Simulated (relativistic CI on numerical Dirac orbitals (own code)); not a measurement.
Radial Dirac CI calculation of Fl³⁺.

Command:

```sh
python run_levels.py task.json out
```

Input:

```
atom Fl  Z=114  charge=3  electrons=111
nucleus A=290  rms_radius_fm=6.1036
hamiltonian dirac-coulomb  breit=on  qed=on  c_scale=1
orbitals kli  potential=per-configuration
slater_scale 1
correlation none
mixing on
grid step=0.0125 r_max=80.9
scf mixing=1.8 start=green max_iterations=56 tolerance=2e-08 node_fill=0.05
configurations
  [Rn] 5f14 6d10 7s
end
```

Output:

```
SCF 1: [Rn] 5f14 6d10 7s
 iter      energy (Ha)   residual   last orbital (Ha)
    1    -49622.268900   3.76e+00     -3.07076
    2    -48598.795046   2.45e+01     -0.59727
    3    -49666.609970   2.57e+00     -4.25123
    4    -49710.318834   1.14e+00     -2.73587
    5    -49713.067997   6.97e-01     -2.57722
    6    -49713.173744   6.48e-01     -2.49616
    7    -49713.737556   1.65e-01     -1.57287
    8    -49713.793869   7.14e-02     -1.66590
    9    -49713.821061   9.84e-02     -1.81416
   10    -49713.831317   1.02e-02     -1.65879
   11    -49713.831633   2.59e-02     -1.68104
   12    -49713.827115   1.40e-02     -1.64887
   13    -49713.828097   8.86e-03     -1.65321
   14    -49713.828990   3.79e-03     -1.65733
   15    -49713.829484   1.62e-04     -1.66043
   16    -49713.829519   3.97e-05     -1.66037
   17    -49713.829508   1.39e-05     -1.66036
   18    -49713.829507   1.08e-05     -1.66036
   19    -49713.829510   2.54e-06     -1.66036
   20    -49713.829509   5.31e-08     -1.66036
   21    -49713.829509   3.25e-08     -1.66036
   22    -49713.829509   3.23e-09     -1.66036
orbital energies (Ha): 5f5/2 -4.8791  5f7/2 -4.6123  6s -7.0696  6p1/2 -5.5590  6p3/2 -3.6424  6d3/2 -1.8871  6d5/2 -1.7216  7s -1.6604
configuration averages (Ha): Dirac-Coulomb, Breit, QED
  7s                          -49713.829509   85.673065   60.739814
levels: no., configuration, term, J, E (cm-1), weight
   1 7s                     2S   1/2              0.0  1.00
lowest total energy -49567.416631 Ha
end: converged
```

Against the reference input this run has: SCF mixing 1.8. The reference run ends at -49567.416631 Ha with Breit and QED terms. The iteration limit was 56 against 150. The change (SCF mixing 1.8) leaves the energy and the levels as they were.
